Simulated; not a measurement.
Problem. The actinium ion Ac3+ is in [Rn]. All-electron calculation, Dirac Kohn-Sham, BLYP, spin-unpolarised, spherical densities, finite nucleus; Fermi nuclear charge, rms radius of each element as measured or else 0.836 A^(1/3) + 0.57 fm. Program: a radial shooting solver on a logarithmic mesh with Libxc functionals. Sub-shells are occupied by j as written (lower j first in brackets). One electron is removed from 6s1/2, 6p1/2, 5d5/2, 6p3/2 in turn, with full relaxation. Which removal costs least, and what does each cost?

Solution. 6p3/2 44.569 eV; 6p1/2 52.124 eV; 6s1/2 68.096 eV; 5d5/2 107.95 eV. The 6p3/2 electron leaves first.

Cost: 5 timed runs behind this needed 0.19 to 0.2 s of wall time each (median 0.2 s), on one thread (processor not recorded).
